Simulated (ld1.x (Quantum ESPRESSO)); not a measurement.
## silicon: TM pseudisation with PBE, scalar-relativistic reference atom.

* Element: Si
* Generator: ld1.x (Quantum ESPRESSO) 7.5
* Type: norm-conserving Troullier–Martins (Kleinman–Bylander form)
* Functional: PBE
* Relativity: scalar-relativistic
* Frozen core: [Ne]
* Valence charge: 4
* Reference configuration: 3s2 3p0.5 (charge +1.5)
* Partial waves: 3s (bound): rc 0.65 bohr; 3p (bound): rc 1.30 bohr; 3d channel at 0.05 Ry: rc 1.05 bohr
* Local potential: all-electron potential smoothed inside 1.10 bohr (lloc = -1)
* Core correction: none

All-electron outer shells of the reference configuration (PBE, scalar-relativistic, ld1.x):

```tsv
shell	level (eV)	outermost node (bohr)	outermost maximum (bohr)
3s	-23.66	0.72	1.73
3p	-15.95	0.71	1.96
```

(1) Does this generation succeed?

Answers

(1) No. ld1.x (Quantum ESPRESSO) 7.5 stopped with "run_pseudo: Errors in PS-KS equation": the pseudo-atom solver did not find the valence states with the expected number of nodes, which is the usual sign of a ghost state. The 3s radius of 0.65 bohr lies inside the outermost node of the all-electron wave at 0.72 bohr. Before that it printed "Warning: n=1, l=0 expected 0 nodes, found 1".

The calculation behind this lasted 0.27 s of wall time on one thread (processor not recorded).
